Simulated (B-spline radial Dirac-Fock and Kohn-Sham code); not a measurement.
## Compton profile of Bh⁷⁵⁺

System: the Bh⁷⁵⁺ ion in the configuration [Ar] 3d10 4s2 4p2 (predicted ground configuration).

Input of the calculation (task.json; shells as n, l, electrons):

```json
{"items": [{
  "Z": 107,
  "q": 75,
  "cfg": [[1, 0, 2], [2, 0, 2], [2, 1, 6], [3, 0, 2], [3, 1, 6], [3, 2, 10], [4, 0, 2], [4, 1, 2]],
  "A": 270,
  "rrms": 5.9733,
  "do": ["scatter"],
  "s": [0.0, 0.05, 0.1, 0.15, 0.2, 0.25, 0.3, 0.35, 0.4, 0.45, 0.5, 0.6, 0.7, 0.8, 0.9, 1.0, 1.1, 1.2, 1.4, 1.6, 1.8, 2.0, 2.5, 3.0, 3.5, 4.0, 5.0, 6.0],
  "pz": [0, 0.1, 0.2, 0.3, 0.4, 0.5, 0.6, 0.8, 1.0, 1.2, 1.4, 1.6, 1.8, 2.0, 2.5, 3.0, 4.0, 5.0, 7.0, 10.0, 15.0, 20.0, 30.0, 40.0, 60.0, 100.0],
  "hv_scatter": [1000, 2000, 5000, 17479.3, 20000, 50000, 200000, 500000]
}]}
```

Run with: `python xray_run.py task.json out`

Method: the impulse approximation on Dirac-Fock densities. Computed with a B-spline atomic structure program. pz is in atomic units of momentum; subshell profiles are per electron, for a selection of subshells; open shells are spread over both j values by their weights.

| pz | J total | J 3p1/2 | J 3d3/2 | J 4p3/2 |
| --- | --- | --- | --- | --- |
| 0 | 0.8381 | 0.0260 | 0.0193 | 0.0528 |
| 0.6 | 0.8359 | 0.0260 | 0.0193 | 0.0527 |
| 0.8 | 0.8342 | 0.0260 | 0.0193 | 0.0527 |
| 1 | 0.8320 | 0.0260 | 0.0193 | 0.0527 |
| 1.2 | 0.8293 | 0.0260 | 0.0193 | 0.0527 |
| 1.4 | 0.8262 | 0.0260 | 0.0193 | 0.0527 |
| 1.6 | 0.8227 | 0.0260 | 0.0193 | 0.0526 |
| 1.8 | 0.8187 | 0.0260 | 0.0193 | 0.0525 |
| 2 | 0.8143 | 0.0260 | 0.0193 | 0.0524 |
| 2.5 | 0.8016 | 0.0260 | 0.0193 | 0.0519 |
| 3 | 0.7867 | 0.0260 | 0.0193 | 0.0512 |
| 4 | 0.7518 | 0.0259 | 0.0193 | 0.0484 |
| 5 | 0.7126 | 0.0257 | 0.0193 | 0.0438 |
| 7 | 0.6328 | 0.0249 | 0.0193 | 0.0307 |
| 10 | 0.5327 | 0.0225 | 0.0189 | 0.0128 |
| 15 | 0.4033 | 0.0155 | 0.0168 | 0.00599 |
| 20 | 0.2857 | 0.00833 | 0.0130 | 0.00480 |
| 30 | 0.1389 | 0.00170 | 0.00550 | 0.000789 |
| 40 | 0.07433 | 0.000936 | 0.00189 | 0.000473 |
| 60 | 0.02667 | 0.000744 | 0.000228 | 0.000258 |
| 100 | 0.007095 | 0.000184 | 7.83e-06 | 2.81e-05 |

J(0) = 0.8381. The 4s1/2 subshell gives the largest part, 18 %.

Mean momentum ⟨p⟩ by subshell (a.u.): 1s1/2 156, 2s1/2 55.0, 2p1/2 70.2, 2p3/2 49.7, 3s1/2 26.8, 3p1/2 31.6, 3p3/2 25.7, 3d3/2 30.6, 3d5/2 29.1, 4s1/2 16.4, 4p1/2 18.4, 4p3/2 16.2.
